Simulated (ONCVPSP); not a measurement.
**Pseudopotential generation for rhenium (Re): ONCV, LDA (Perdew-Wang 92), fully relativistic.**

rhenium, optimised norm-conserving Vanderbilt (ONCV), made with ONCVPSP 4.0.1 (LDA (Perdew-Wang 92), fully relativistic). Core [Kr] 4d10 4f14, reference 5s2 5p6 5d5 (charge +2). Waves: 5s: rc 1.45 bohr, ncon 4, nbas 9, qcut 7.9 1/bohr, 1 projector; 5p: rc 1.65 bohr, ncon 4, nbas 8, qcut 10.3 1/bohr, 2 projectors, debl 3.5 Ha; 5d: rc 2.70 bohr, ncon 4, nbas 9, qcut 5.9 1/bohr, 2 projectors, debl 3.3 Ha. Local part: polynomial inside 0.95 bohr (lpopt 5, dvloc0 0 Ha). Core correction: polynomial model core, fcfact 0.4.

Open shells are filled in proportion to 2j + 1.

All-electron outer shells of the reference configuration (LDA (PZ), scalar-relativistic, ld1.x):

| shell | level (eV) | outermost node (bohr) | outermost maximum (bohr) |
| --- | --- | --- | --- |
| 5p | -63.95 | 0.56 | 1.06 |
| 4f | -59.35 | – | 0.41 |
| 5d | -21.73 | 0.62 | 1.41 |

What the tests gave:

```json
{"Cutoffs needed": "29 Ha and 36 Ha (the cutoffs (Ha) at which the residual kinetic energy of the hardest occupied pseudo-wave falls to 1 and 0.1 mHa per electron)", "Ghost test": "ghosts flagged at negative energy: s at -198.3 eV; GHOST(+) flagged for d5/2 at 186.6 eV, d3/2 at 198.6 eV, p3/2 at 236.8 eV, p1/2 at 296.6 eV; a true bound ghost makes a file unfit for plane-wave use", "Configuration tests": "2 of 4 tests not solved or not reliable", "rms error of d²Exc/dni dnj": "13.15 mHa without and 4.07 mHa with the model core"}
```

Generation and tests took about 5.9 s on one core of a shared server CPU.
